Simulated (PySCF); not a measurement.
# Computed structure and properties of Ce(Cp)2(BH4)

System: Ce(Cp)2(BH4) (singlet in the valence; each metal's 4f electrons, 1 of them, lie in its core potential, out of spins and levels); start: template (C1). Method: PySCF 2.14.0, RKS PBE0, Ce lcecp-1-SVP with ECP47, C def2-SVP, H def2-SVP, B def2-SVP; non-relativistic Hamiltonian with scalar-relativistic core potentials where named; density fitting; no spin-orbit coupling.

Input of the relaxation:

```python
mol = gto.M(atom='''
Ce     0.00000     0.00000    -0.35825
C      2.11860    -1.21000     0.72005
C      2.64060    -0.37390    -0.30555
C      2.44130     0.97890     0.08625
C      1.79600     0.97890     1.35395
C      1.59670    -0.37390     1.74565
H      2.16320    -2.30000     0.74275
H      3.15540    -0.71070    -1.20665
H      2.77640     1.86070    -0.46205
H      1.55000     1.86070     1.94755
H      1.17100    -0.71070     2.69225
C     -2.11860     1.21000     0.72005
C     -2.64060     0.37390    -0.30555
C     -2.44130    -0.97890     0.08625
C     -1.79600    -0.97890     1.35395
C     -1.59670     0.37390     1.74565
H     -2.16320     2.30000     0.74275
H     -3.15540     0.71070    -1.20665
H     -2.77640    -1.86070    -0.46205
H     -1.55000    -1.86070     1.94755
H     -1.17100     0.71070     2.69225
B      0.00000     0.00000    -2.91345
H      0.00000     0.00000    -4.11345
H      1.02080    -0.58940    -2.49755
H     -1.02080    -0.58940    -2.49755
H      0.00000     1.17880    -2.49755''',
    basis={'Ce': 'lcecp-1-SVP', 'C': 'def2-SVP', 'H': 'def2-SVP', 'B': 'def2-SVP'},
    ecp={'Ce': 'lcecp-1-SVP'},
    charge=0, spin=0)
mf = dft.RKS(mol, xc='PBE0')
mf.grids.atom_grid = (50, 194)  # f atoms: unpruned, at least (60, 302)
mf = mf.density_fit()  # fitting sets: Ce AutoAux, C def2-universal-JKFIT, H def2-universal-JKFIT, B def2-universal-JKFIT
mf.conv_tol = 1e-08; mf.max_cycle = 55
mf.kernel(dm0)  # dm0: converged density of the start geometry
# quasi-Newton relaxation in Cartesian coordinates to a largest gradient under 0.00045 Eh/bohr, steps kept in the point group
```

Run from Python with OMP_NUM_THREADS=4; the lines above give its settings. Where DIIS fails, smearing, a level shift and second-order steps follow.
It took 8 min on 4 threads of Arm Neoverse V1 (shared host), from the converged density of the start.

Course of the relaxation:

```
step  energy above end (eV)  largest force component within the symmetry (eV/Å)
   0                 0.3862                                               1.362
   1                 0.2144                                               1.090
   2                 0.0729                                               0.629
   3                 0.0404                                               0.399
   4                 0.0207                                               0.203
   5                 0.0117                                               0.162
   6                 0.0097                                               0.071
   7                 0.0092                                               0.071
  13                 0.0017                                               0.137
  14                 0.0009                                               0.070
  15                 0.0004                                               0.047
  16                 0.0001                                               0.020
  17                 0.0000                                               0.014
  18                 0.0000                                               0.009
```
(The steps between are left out.)

Relaxed geometry (C1):

```xyz
26

Ce    0.0023   -0.1893   -0.3976
C     2.3194   -1.2231    0.7873
C     2.8009   -0.4024   -0.2643
C     2.5129    0.9408    0.0664
C     1.8602    0.9537    1.3279
C     1.7492   -0.3834    1.7760
H     2.4244   -2.3081    0.8520
H     3.3166   -0.7429   -1.1623
H     2.7762    1.8153   -0.5306
H     1.5455    1.8420    1.8777
H     1.3227   -0.7089    2.7254
C    -2.1753    1.1905    0.6675
C    -2.7502    0.3333   -0.3048
C    -2.6183   -0.9955    0.1553
C    -1.9713   -0.9620    1.4207
C    -1.7078    0.3898    1.7393
H    -2.1502    2.2809    0.6234
H    -3.2139    0.6448   -1.2410
H    -2.9859   -1.8872   -0.3558
H    -1.7646   -1.8224    2.0596
H    -1.2469    0.7543    2.6576
B    -0.0095    0.0908   -2.9922
H    -0.0124    0.2655   -4.1899
H     1.0093   -0.5139   -2.5988
H    -1.0107   -0.5414   -2.5972
H    -0.0228    1.1790   -2.3511
```

```
      contact      Å
  Ce1–C5 (Cp)  2.781
 Ce1–C12 (Cp)  2.789
Ce1–H26 (BH4)  2.385
```

On the finer grid (75, 302):

```yaml
HOMO: -6.64 eV
LUMO: -1.84 eV
Dipole_about_the_centre_of_mass: 3.03 D
Set_of_Mulliken_populations_of_Ce1_outside_the_core_potential: s 2.25, p 6.37, d 1.48, f 0.06
D3_BJ_dispersion_energy_not_in_the_energies: -0.745 eV
```

```csv
atom,Mulliken (e),Löwdin (e),spin (e)
Ce1,0.84,0.50,0.00
C2,-0.15,-0.08,0.00
C3,-0.09,-0.06,0.00
C4,-0.11,-0.07,0.00
C5,-0.13,-0.08,0.00
C6,-0.09,-0.07,0.00
H7,0.06,0.05,0.00
H8,0.06,0.06,0.00
H9,0.06,0.06,0.00
H10,0.06,0.05,0.00
H11,0.06,0.05,0.00
C12,-0.15,-0.08,0.00
C13,-0.07,-0.06,0.00
C14,-0.12,-0.08,0.00
C15,-0.13,-0.08,0.00
C16,-0.08,-0.07,0.00
H17,0.06,0.05,0.00
H18,0.07,0.06,0.00
H19,0.06,0.05,0.00
H20,0.06,0.05,0.00
H21,0.06,0.05,0.00
B22,-0.23,-0.39,0.00
H23,-0.01,-0.01,0.00
H24,-0.03,0.02,0.00
H25,-0.02,0.02,0.00
H26,-0.05,0.03,0.00
```

The 4f levels lie in the core potential and are missing. Their spin isn't counted.

No frequency check is given here.

Taking off one Cp (charge -1, singlet; the rest: singlet) in vacuum, both parts rigid, costs 8.27 eV; the small basis without counterpoise inflates it. Most of it is the attraction of opposite charges; other ways to part are cheaper, and one spin state was tried for the rest.

Taking off one BH4 (charge -1, singlet; the rest: singlet) in vacuum, both parts rigid, costs 6.68 eV; the small basis without counterpoise inflates it. Most of it is the attraction of opposite charges; other ways to part are cheaper, and one spin state was tried for the rest.

One start shape was tried, so this needn't be the lowest isomer.

An lcecp potential fixes the number of 4f electrons, so in runs with it no electron can move into or out of that shell.
